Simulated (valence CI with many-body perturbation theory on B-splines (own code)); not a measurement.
Db XCIX: key properties

Level of theory: relativistic CI+MBPT: five valence electrons over a frozen Dirac-Fock core [He], a basis of 9 s, 9 p, 8 d, 6 f, 3 g, 1 h functions for each j, with the one-electron correlation potential Σ1, the two-electron term Σ2, the three-electron term Σ3, Breit, model QED; selected CI, second order for the rest, scaled by the run's own slope (own B-spline code, finite nucleus).

The last digits are not significant, and no measured levels were compared; by estimate large intervals hold to a few tenths of a per cent, small ones and those within an open d or f shell to about a per cent. Among the levels kept, up to 2300 cm⁻¹ of a level comes from second order outside the variational space, and about a tenth of that is noise between levels of different J, which matters for small intervals.

Levels are named by their leading jj configuration (3d3/2^4 stands for four electrons in 3d with j = 3/2), which in mixed levels can hold well under half, so a name can repeat and another be missing.

Rates and lifetimes use the calculated energies. Strong lines usually hold to 10 to 20 %, long lifetimes can be off by a factor of two.

(1) What is the ground level?

(2) Among levels below 1953.0 Ry, which E1 lines absorb most strongly from the ground level?

(3) Where does the other parity begin?

(4) What are the static dipole polarisabilities of the lowest levels?

(5) What is the ionisation energy?

Answers

(1) (2s^2 2p1/2^2 2p3/2) J=3/2, composition 50 % 2s²2p³ ²P° + 28 % 2s²2p³ ²D° + 23 % 2s²2p³ ⁴S°, g = 1.263.

(2) to (2s^2 2p1/2^2 3d5/2) J=5/2 at 0.06124 nm, f = 0.532; to (2s 2p1/2^2 2p3/2^2) J=3/2 at 0.1445 nm, f = 0.266; to (2s 2p1/2^2 2p3/2 3p1/2) J=5/2 at 0.04826 nm, f = 0.138.

(3) At (2s 2p1/2^2 2p3/2^2) J=5/2, 617.3 Ry.

(4) (2s^2 2p1/2^2 2p3/2) J=3/2 7.58e-06 (tensor 1.0e-06) bohr³, of which the core gives 3.39e-08.

(5) 35334 eV; NIST lists 35300 ± 500 eV (theoretical).

Cost: the run behind this took 37 s of wall time on one thread of Arm Neoverse N1. The host was shared with other jobs, which can slow a run.
